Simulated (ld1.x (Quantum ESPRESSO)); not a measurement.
Scattering properties, ultrasoft potential for Eu (Z = 63)

- Element: europium (Eu)
- Generator: ld1.x (Quantum ESPRESSO) 7.5
- Type: ultrasoft
- Functional: PBEsol
- Relativity: fully relativistic
- Frozen core: [Xe]
- Valence charge: 9
- Reference configuration: 4f7 5d0 6s0 6p0 (charge +2)
- Partial waves: 6s (bound, empty): rcut 2.05, rcutus 2.75 bohr; 6s channel at 2.75 Ry: rcut 2.05, rcutus 2.75 bohr; 6p (bound, empty): rcut 3.50, rcutus 4.40 bohr; 6p channel at 4 Ry: rcut 3.50, rcutus 4.40 bohr; 5d (bound, empty): rcut 2.40, rcutus 3.25 bohr; 5d channel at -0.15 Ry: rcut 2.40, rcutus 3.25 bohr; 4f (bound): rcut 0.95, rcutus 1.20 bohr; 4f channel at 1.6 Ry: rcut 0.95, rcutus 1.20 bohr
- Local potential: all-electron potential smoothed inside 1.00 bohr (lloc = -1)
- Core correction: none
- Augmentation charge: built from norm-conserving waves at rcut, not smoothed further

Open shells are filled in proportion to 2j + 1 (rel_dist='average').

The phase is arctan(r·u′/u) with u = r·R(r), unwrapped; energies in Ry, scanned from -3 to 5 Ry. A pole is an energy at which the radial function vanishes at the test radius. The pseudo phase is shifted by a multiple of π to meet the all-electron one at the reference energy, and phase errors are pseudo minus all-electron; the curves can meet again beyond the range given. Levels narrower than the energy grid can be missing from the lists of poles.

```csv
channel,radius (bohr),reference energy (Ry),"poles, all-electron","poles, pseudo",unbroken range about the reference energy with phases within 0.05 rad,phase error 1 Ry above the reference energy (rad)
s,4.77,-1.01,"-0.76, 1.70","-0.76, 1.73",below 3.2,+0.003
p1/2,4.77,-0.74,"-0.29, 2.29","-0.30, 2.05",-2.9 to 0.4,-0.031
p3/2,4.77,-0.70,"-0.18, 2.46","-0.21, 1.95",-2.6 to 0.3,-0.052
d3/2,4.77,-1.01,"-0.95, 0.81, 3.68","-1.86, -0.95, 0.30, 1.49",-1.8 to 0.0,-0.035
d5/2,4.77,-0.99,"-0.92, 0.85, 3.73","-0.92, 0.30, 1.43",-2.5 to 0.0,-0.039
f5/2,4.77,-1.21,"0.46, 2.53","0.46, 2.53",below 3.9,+0.001
f7/2,4.77,-1.17,"0.47, 2.54","0.47, 2.54",the whole range,+0.001
```

The ghost test of this file was not conclusive. Its overlap operator is not positive definite in a basis up to 400 Ry (lowest eigenvalue s -0.10, p1/2 -0.37, p3/2 -0.37, d3/2 -1.37, d5/2 -1.04), so the file is unfit for use: the generalised eigenproblem breaks down once the basis is large enough, and its test numbers describe a broken file.

Phases in the d5/2 channel:

```csv
E (Ry),all-electron,pseudo
-3.00,1.432,1.434
-2.76,1.424,1.427
-2.52,1.415,1.449
-2.28,1.403,1.396
-2.04,1.387,1.383
-1.80,1.366,1.362
-1.56,1.333,1.328
-1.32,1.266,1.260
-1.08,0.786,0.772
-0.84,-1.702,-1.706
-0.60,-1.873,-1.879
-0.36,-2.117,-2.124
-0.12,-3.072,-3.074
0.12,-4.255,-4.327
0.36,-4.535,-4.994
0.60,-4.646,-7.593
0.84,-4.711,-7.738
1.08,-4.763,-7.800
1.32,-4.816,-7.839
1.56,-4.887,-7.869
1.80,-5.023,-7.895
2.04,-5.510,-7.920
2.28,-7.138,-7.947
2.52,-7.579,-7.979
2.76,-7.704,-8.020
3.00,-7.764,-8.082
3.24,-7.802,-8.193
3.48,-7.830,-8.461
3.72,-7.854,-9.361
3.96,-7.875,-10.359
4.20,-7.897,-10.659
4.44,-7.921,-10.778
4.68,-7.953,-10.841
4.92,-8.001,-10.880
```

The run behind this took 7.4 s (wall time) on one thread (processor not recorded).
